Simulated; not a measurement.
# Nudged elastic band run: AlFH3NSi

input.yaml

```yaml
crystal:
  periodic: [false, false, false]
  atoms:
    - { symbol: F, position_ang: [-1.360816, -1.870934, 0.240567] }
    - { symbol: Si, position_ang: [-0.282817, -0.873571, -0.479052] }
    - { symbol: "N", position_ang: [0.62588, 0.145441, 0.61919] }
    - { symbol: Al, position_ang: [-0.30242, 1.413542, -0.256412] }
    - { symbol: H, position_ang: [0.505467, -1.796397, -1.349563] }
    - { symbol: H, position_ang: [1.300424, -0.07448, 1.348369] }
    - { symbol: H, position_ang: [-0.424618, 2.988301, -0.1687] }
basis:
  gaussian: { orbitals: def2-SVP }
hamiltonian:
  xc: pbe0
neb:
  order_check: false
  images: 7
  f_tol: 0.05
  max_iterations: 60
  max_displacement: 0.5
  optimiser: fire
  final_atoms:
    - { symbol: F, position_ang: [-1.51151368, -0.27504986, 0.76946035] }
    - { symbol: Si, position_ang: [-0.78768294, -1.4465616, -0.64612119] }
    - { symbol: "N", position_ang: [0.80751532, -0.43319887, 0.00965389] }
    - { symbol: Al, position_ang: [-0.62757149, 0.85698469, -0.41280696] }
    - { symbol: H, position_ang: [1.59204735, -0.47886338, -0.64291531] }
    - { symbol: H, position_ang: [1.15808022, -0.68869715, 0.93598235] }
    - { symbol: H, position_ang: [-0.56977479, 2.39728817, -0.05885413] }
  initial_path:
    images:
      - { positions_ang: [[-1.360816, -1.870934, 0.240567], [-0.282817, -0.873571, -0.479052], [0.62588, 0.145441, 0.61919], [-0.30242, 1.413542, -0.256412], [0.505467, -1.796397, -1.349563], [1.300424, -0.07448, 1.348369], [-0.424618, 2.988301, -0.1687]] }
      - { positions_ang: [[-1.35372524, -1.87398149, 0.31660101], [-0.34595178, -0.8813265, -0.50408873], [0.69281957, 0.06666388, 0.50991793], [-0.26885667, 1.39360366, -0.19921532], [0.56411387, -1.56776589, -1.24182516], [1.20275433, -0.15822634, 1.31196185], [-0.43005407, 2.95293469, -0.23895258]] }
      - { positions_ang: [[-1.34663449, -1.87702898, 0.39263502], [-0.40908657, -0.889082, -0.52912546], [0.75975913, -0.01211323, 0.40064586], [-0.23529334, 1.37366532, -0.14201863], [0.62276073, -1.33913479, -1.13408732], [1.10508467, -0.24197269, 1.27555469], [-0.43549014, 2.91756837, -0.30920516]] }
      - { positions_ang: [[-1.33954373, -1.88007647, 0.46866904], [-0.47222135, -0.89683751, -0.55416219], [0.8266987, -0.09089035, 0.2913738], [-0.20173001, 1.35372698, -0.08482195], [0.6814076, -1.11050368, -1.02634948], [1.007415, -0.32571903, 1.23914754], [-0.4409262, 2.88220206, -0.37945775]] }
      - { positions_ang: [[-1.33245298, -1.88312396, 0.54470305], [-0.53535614, -0.90459301, -0.57919893], [0.89363826, -0.16966747, 0.18210173], [-0.16816668, 1.33378864, -0.02762526], [0.74005447, -0.88187257, -0.91861164], [0.90974533, -0.40946537, 1.20274038], [-0.44636227, 2.84683574, -0.44971033]] }
      - { positions_ang: [[-1.37721815, -1.48110544, 0.60089237], [-0.59843784, -1.04008516, -0.59592949], [0.87210753, -0.23555032, 0.13898977], [-0.28301788, 1.21458765, -0.12392069], [0.95305269, -0.78112027, -0.84968756], [0.97182905, -0.47927332, 1.13605088], [-0.4772154, 2.73444885, -0.35199628]] }
      - { positions_ang: [[-1.42198333, -1.07908691, 0.6570817], [-0.66151954, -1.1755773, -0.61266006], [0.85057679, -0.30143317, 0.09587781], [-0.39786908, 1.09538667, -0.22021611], [1.16605091, -0.68036797, -0.78076348], [1.03391278, -0.54908126, 1.06936137], [-0.50806853, 2.62206195, -0.25428223]] }
      - { positions_ang: [[-1.4667485, -0.67706838, 0.71327102], [-0.72460124, -1.31106945, -0.62939063], [0.82904605, -0.36731602, 0.05276585], [-0.51272028, 0.97618568, -0.31651153], [1.37904913, -0.57961568, -0.7118394], [1.0959965, -0.61888921, 1.00267186], [-0.53892166, 2.50967506, -0.15656818]] }
      - { positions_ang: [[-1.51151368, -0.27504986, 0.76946035], [-0.78768294, -1.4465616, -0.64612119], [0.80751532, -0.43319887, 0.00965389], [-0.62757149, 0.85698469, -0.41280696], [1.59204735, -0.47886338, -0.64291531], [1.15808022, -0.68869715, 0.93598235], [-0.56977479, 2.39728817, -0.05885413]] }
```

Command:

```bash
$ dft run input.yaml --threads 1 --pin off --max-ram 2048MiB --backend cpu --events-out ev --progress --plain --runs-dir out
```

Output, in part (warnings, iteration lines, the closing report on the highest movable image, with atoms numbered from 0):

```
NEB end point (image 0): max|allowed force component| = 1.279e-2 eV/Å (the criterion of neb.relax_end_points is 1.000e-2)
NEB end point (image 8): max|allowed force component| = 1.020e-2 eV/Å (the criterion of neb.relax_end_points is 1.000e-2)
NEB iter   1: max|band force component| = 8.370e0 eV/Å  barrier→ = 4.9604 eV  barrier← = 4.2320 eV  Δτ_max = 0.1431 Å  (244 SCF iters)
NEB iter   2: max|band force component| = 3.840e0 eV/Å  barrier→ = 3.8310 eV  barrier← = 3.1026 eV  Δτ_max = 0.0565 Å  (214 SCF iters)
NEB iter   3: max|band force component| = 2.376e0 eV/Å  barrier→ = 3.5966 eV  barrier← = 2.8682 eV  Δτ_max = 0.0352 Å  (209 SCF iters)
NEB iter   4: max|band force component| = 1.836e0 eV/Å  barrier→ = 3.4588 eV  barrier← = 2.7303 eV  Δτ_max = 0.0621 Å  (204 SCF iters)
NEB iter   5: max|band force component| = 1.471e0 eV/Å  barrier→ = 3.2703 eV  barrier← = 2.5418 eV  Δτ_max = 0.0747 Å  (204 SCF iters)
NEB iter   6: max|band force component| = 1.232e0 eV/Å  barrier→ = 3.1151 eV  barrier← = 2.3867 eV  Δτ_max = 0.0735 Å  (203 SCF iters)
NEB iter   7: max|band force component| = 1.374e0 eV/Å  barrier→ = 3.0235 eV  barrier← = 2.2950 eV  Δτ_max = 0.0833 Å  (200 SCF iters)
NEB iter   8: max|band force component| = 1.279e0 eV/Å  barrier→ = 2.9648 eV  barrier← = 2.2364 eV  Δτ_max = 0.0199 Å  (201 SCF iters)
NEB iter   9: max|band force component| = 1.122e0 eV/Å  barrier→ = 2.9342 eV  barrier← = 2.2058 eV  Δτ_max = 0.0177 Å  (201 SCF iters)
NEB iter  10: max|band force component| = 1.008e0 eV/Å  barrier→ = 2.9173 eV  barrier← = 2.1889 eV  Δτ_max = 0.0168 Å  (198 SCF iters)
NEB iter  11: max|band force component| = 9.560e-1 eV/Å  barrier→ = 2.9062 eV  barrier← = 2.1777 eV  Δτ_max = 0.0329 Å  (196 SCF iters)
NEB iter  12: max|band force component| = 8.433e-1 eV/Å  barrier→ = 2.8891 eV  barrier← = 2.1607 eV  Δτ_max = 0.0467 Å  (195 SCF iters)
NEB iter  13: max|band force component| = 6.726e-1 eV/Å  barrier→ = 2.8704 eV  barrier← = 2.1420 eV  Δτ_max = 0.0564 Å  (200 SCF iters)
NEB iter  14: max|band force component| = 5.091e-1 eV/Å  barrier→ = 2.8455 eV  barrier← = 2.1170 eV  Δτ_max = 0.0607 Å  (197 SCF iters)
NEB iter  15: max|band force component| = 7.002e-1 eV/Å  barrier→ = 2.7973 eV  barrier← = 2.0688 eV  Δτ_max = 0.0617 Å  (198 SCF iters)
NEB iter  16: max|band force component| = 5.502e-1 eV/Å  barrier→ = 2.7077 eV  barrier← = 1.9793 eV  Δτ_max = 0.0740 Å  (195 SCF iters)
NEB iter  17: max|band force component| = 5.806e-1 eV/Å  barrier→ = 2.5589 eV  barrier← = 1.8305 eV  Δτ_max = 0.0109 Å  (194 SCF iters)
NEB iter  18: max|band force component| = 5.769e-1 eV/Å  barrier→ = 2.5411 eV  barrier← = 1.8126 eV  Δτ_max = 0.0209 Å  (183 SCF iters)
NEB iter  19: max|band force component| = 1.619e0 eV/Å  barrier→ = 2.5091 eV  barrier← = 1.7807 eV  CI = image 4  Δτ_max = 0.0409 Å  (196 SCF iters)
NEB iter  20: max|band force component| = 1.277e0 eV/Å  barrier→ = 2.5892 eV  barrier← = 1.8607 eV  CI = image 4  Δτ_max = 0.0689 Å  (201 SCF iters)
NEB iter  21: max|band force component| = 6.620e-1 eV/Å  barrier→ = 2.6991 eV  barrier← = 1.9707 eV  CI = image 4  Δτ_max = 0.0775 Å  (197 SCF iters)
NEB iter  22: max|band force component| = 8.666e-1 eV/Å  barrier→ = 2.7041 eV  barrier← = 1.9756 eV  CI = image 4  Δτ_max = 0.0156 Å  (198 SCF iters)
NEB iter  23: max|band force component| = 6.786e-1 eV/Å  barrier→ = 2.6832 eV  barrier← = 1.9547 eV  CI = image 4  Δτ_max = 0.0122 Å  (180 SCF iters)
NEB iter  24: max|band force component| = 4.984e-1 eV/Å  barrier→ = 2.6746 eV  barrier← = 1.9461 eV  CI = image 4  Δτ_max = 0.0094 Å  (181 SCF iters)
NEB iter  25: max|band force component| = 3.790e-1 eV/Å  barrier→ = 2.6704 eV  barrier← = 1.9419 eV  CI = image 4  Δτ_max = 0.0083 Å  (175 SCF iters)
NEB iter  26: max|band force component| = 3.713e-1 eV/Å  barrier→ = 2.6679 eV  barrier← = 1.9395 eV  CI = image 4  Δτ_max = 0.0084 Å  (177 SCF iters)
NEB iter  27: max|band force component| = 3.941e-1 eV/Å  barrier→ = 2.6661 eV  barrier← = 1.9377 eV  CI = image 4  Δτ_max = 0.0099 Å  (174 SCF iters)
NEB iter  28: max|band force component| = 4.327e-1 eV/Å  barrier→ = 2.6647 eV  barrier← = 1.9362 eV  CI = image 4  Δτ_max = 0.0101 Å  (173 SCF iters)
NEB iter  29: max|band force component| = 5.077e-1 eV/Å  barrier→ = 2.6633 eV  barrier← = 1.9349 eV  CI = image 4  Δτ_max = 0.0123 Å  (169 SCF iters)
NEB iter  30: max|band force component| = 4.983e-1 eV/Å  barrier→ = 2.6620 eV  barrier← = 1.9336 eV  CI = image 4  Δτ_max = 0.0032 Å  (168 SCF iters)
NEB iter  31: max|band force component| = 3.006e-1 eV/Å  barrier→ = 2.6617 eV  barrier← = 1.9333 eV  CI = image 4  Δτ_max = 0.0045 Å  (144 SCF iters)
NEB iter  32: max|band force component| = 2.032e-1 eV/Å  barrier→ = 2.6611 eV  barrier← = 1.9326 eV  CI = image 4  Δτ_max = 0.0011 Å  (157 SCF iters)
NEB iter  33: max|band force component| = 1.993e-1 eV/Å  barrier→ = 2.6608 eV  barrier← = 1.9324 eV  CI = image 4  Δτ_max = 0.0021 Å  (138 SCF iters)
NEB iter  34: max|band force component| = 1.978e-1 eV/Å  barrier→ = 2.6602 eV  barrier← = 1.9318 eV  CI = image 4  Δτ_max = 0.0031 Å  (142 SCF iters)
NEB iter  35: max|band force component| = 2.109e-1 eV/Å  barrier→ = 2.6594 eV  barrier← = 1.9309 eV  CI = image 4  Δτ_max = 0.0041 Å  (154 SCF iters)
NEB iter  36: max|band force component| = 1.960e-1 eV/Å  barrier→ = 2.6583 eV  barrier← = 1.9299 eV  CI = image 4  Δτ_max = 0.0051 Å  (156 SCF iters)
NEB iter  37: max|band force component| = 1.880e-1 eV/Å  barrier→ = 2.6570 eV  barrier← = 1.9286 eV  CI = image 4  Δτ_max = 0.0061 Å  (160 SCF iters)
NEB iter  38: max|band force component| = 1.825e-1 eV/Å  barrier→ = 2.6555 eV  barrier← = 1.9271 eV  CI = image 4  Δτ_max = 0.0080 Å  (159 SCF iters)
NEB iter  39: max|band force component| = 1.749e-1 eV/Å  barrier→ = 2.6538 eV  barrier← = 1.9254 eV  CI = image 4  Δτ_max = 0.0102 Å  (162 SCF iters)
NEB iter  40: max|band force component| = 1.645e-1 eV/Å  barrier→ = 2.6518 eV  barrier← = 1.9234 eV  CI = image 4  Δτ_max = 0.0129 Å  (167 SCF iters)
NEB iter  41: max|band force component| = 1.505e-1 eV/Å  barrier→ = 2.6498 eV  barrier← = 1.9214 eV  CI = image 4  Δτ_max = 0.0159 Å  (174 SCF iters)
NEB iter  42: max|band force component| = 1.321e-1 eV/Å  barrier→ = 2.6479 eV  barrier← = 1.9195 eV  CI = image 4  Δτ_max = 0.0195 Å  (179 SCF iters)
NEB iter  43: max|band force component| = 1.082e-1 eV/Å  barrier→ = 2.6462 eV  barrier← = 1.9178 eV  CI = image 4  Δτ_max = 0.0232 Å  (182 SCF iters)
NEB iter  44: max|band force component| = 1.657e-1 eV/Å  barrier→ = 2.6448 eV  barrier← = 1.9164 eV  CI = image 4  Δτ_max = 0.0029 Å  (182 SCF iters)
NEB iter  45: max|band force component| = 7.975e-2 eV/Å  barrier→ = 2.6446 eV  barrier← = 1.9162 eV  CI = image 4  Δτ_max = 0.0015 Å  (145 SCF iters)
NEB iter  46: max|band force component| = 8.041e-2 eV/Å  barrier→ = 2.6445 eV  barrier← = 1.9160 eV  CI = image 4  Δτ_max = 0.0014 Å  (143 SCF iters)
NEB iter  47: max|band force component| = 7.627e-2 eV/Å  barrier→ = 2.6443 eV  barrier← = 1.9159 eV  CI = image 4  Δτ_max = 0.0013 Å  (139 SCF iters)
NEB iter  48: max|band force component| = 7.432e-2 eV/Å  barrier→ = 2.6442 eV  barrier← = 1.9158 eV  CI = image 4  Δτ_max = 0.0026 Å  (139 SCF iters)
NEB iter  49: max|band force component| = 7.047e-2 eV/Å  barrier→ = 2.6439 eV  barrier← = 1.9155 eV  CI = image 4  Δτ_max = 0.0039 Å  (144 SCF iters)
NEB iter  50: max|band force component| = 6.489e-2 eV/Å  barrier→ = 2.6436 eV  barrier← = 1.9152 eV  CI = image 4  Δτ_max = 0.0012 Å  (147 SCF iters)
NEB iter  51: max|band force component| = 6.364e-2 eV/Å  barrier→ = 2.6435 eV  barrier← = 1.9151 eV  CI = image 4  Δτ_max = 0.0023 Å  (135 SCF iters)
NEB iter  52: max|band force component| = 6.100e-2 eV/Å  barrier→ = 2.6433 eV  barrier← = 1.9149 eV  CI = image 4  Δτ_max = 0.0034 Å  (140 SCF iters)
NEB iter  53: max|band force component| = 5.688e-2 eV/Å  barrier→ = 2.6431 eV  barrier← = 1.9146 eV  CI = image 4  Δτ_max = 0.0044 Å  (143 SCF iters)
NEB iter  54: max|band force component| = 5.136e-2 eV/Å  barrier→ = 2.6427 eV  barrier← = 1.9143 eV  CI = image 4  Δτ_max = 0.0054 Å  (144 SCF iters)
NEB iter  55: max|band force component| = 4.486e-2 eV/Å  barrier→ = 2.6424 eV  barrier← = 1.9139 eV  CI = image 4  Δτ_max = 0.0000 Å  (338 SCF iters)
Total energy: -18710.46638001 eV, -687.5969570558 hartree
Atom 0 at    -1.649402    -1.649449     0.455615 Å, force    -0.027411     0.017612    -0.011340 eV/Å
Atom 1 at    -0.661915    -1.063744    -0.726249 Å, force    -0.011888    -0.005997    -0.010912 eV/Å
Atom 2 at     0.793862     0.038259     0.274116 Å, force     0.018864    -0.000741    -0.009681 eV/Å
Atom 3 at    -0.287366     1.266536    -0.379933 Å, force     0.006562    -0.006999    -0.001873 eV/Å
Atom 4 at     0.894727    -1.150348    -0.555115 Å, force     0.004615    -0.004966     0.030934 eV/Å
Atom 5 at     1.460399    -0.306125     0.956832 Å, force     0.026891     0.016758    -0.011193 eV/Å
Atom 6 at    -0.489205     2.796772    -0.070867 Å, force    -0.017634    -0.015667     0.014066 eV/Å
Dipole moment:     0.275212     0.366655    -0.019720 e Å
```

The forces met the threshold. Neighbouring images differ by up to 1.3 eV, so the band resolves the path poorly. Another band between the same ends (7 images) ends at a top of the same energy, where a vibrational analysis finds 1 clearly imaginary mode. The orbitals stay closed-shell, which can raise the energy where a bond breaks towards radicals; this wasn't checked here.

Final band (atoms are numbered from 1 in the order of the input):

```
image  path coordinate (Å)  energy (kcal/mol)  Si2–H5 (Å)  F1–Al4 (Å)  N3–H5 (Å)
    0                 0.00                0.0        1.49        3.49       2.77
    1                 0.40                3.0        1.48        3.45       2.56
    2                 0.81               15.8        1.47        3.42       2.24
    3                 1.21               41.7        1.47        3.38       1.86
    4                 1.60               60.9        1.57        3.33       1.45
    5                 2.30               31.5        2.14        3.22       1.03
    6                 3.00               22.4        2.50        3.07       1.02
    7                 3.70               21.6        2.57        2.53       1.02
    8                 4.40               16.8        2.57        1.86       1.02
```

Run time: 8.4 min on 1 thread of Intel(R) Xeon(R) 6975P-C (Granite Rapids), with other jobs on the host, peak memory 0.17 GiB.
